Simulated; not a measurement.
Values are calculated unless marked as measured or tabulated.
Rn4+, 82 electrons, occupied as [Hg] 6p2. Level of theory: Dirac Kohn-Sham, PBE, spin-unpolarised, spherical densities, point nucleus; open shells are shared between the two j in proportion to 2j + 1 (a radial shooting solver on a logarithmic mesh with Libxc functionals).

Normalised radial functions P(r) = r R(r) (large component), r in bohr:

```
   r/bohr * 5p1/2, o 5d5/2 (the largest magnitude, 1.27, reaches the edge; | marks zero, & curves that meet)
 0.001654                             o*
 0.002224                             o*
  0.00299                             o*
 0.004019                             o *
 0.005404                             o *
 0.007265                             o  *
 0.009847                             o   *
  0.01324                             o    *
   0.0178                             |o     *
  0.02393                             |o      *
  0.03217                             | o     *
  0.04326                             |   o*
  0.05816                             *     o
  0.07819                      *      |       o
   0.1051                  *          |       o
   0.1425                      *      |    o
   0.1915                          o  |   *
   0.2575                  o          |              *
   0.3462                 o           |          *
   0.4655                      *    o |
   0.6259    *                        |            o
   0.8415  *                          |                      o
    1.131             *               |                     o
    1.521                       *     |             o
    2.061                            *|     o
    2.771                             *o
    3.726                             &
     5.01                             &
    6.735                             &
```

5p1/2: eigenvalue -195.27 eV, 3 radial nodes at r = 0.0587, 0.174, 0.421 bohr, <r> = 0.811 bohr, 90 % of the charge inside 1.16 bohr. 5d5/2: eigenvalue -87.410 eV, 2 radial nodes at r = 0.174, 0.486 bohr, <r> = 1.08 bohr, 90 % of the charge inside 1.59 bohr.

Cost: the run behind this took 0.24 s of wall time on one thread (processor not recorded).
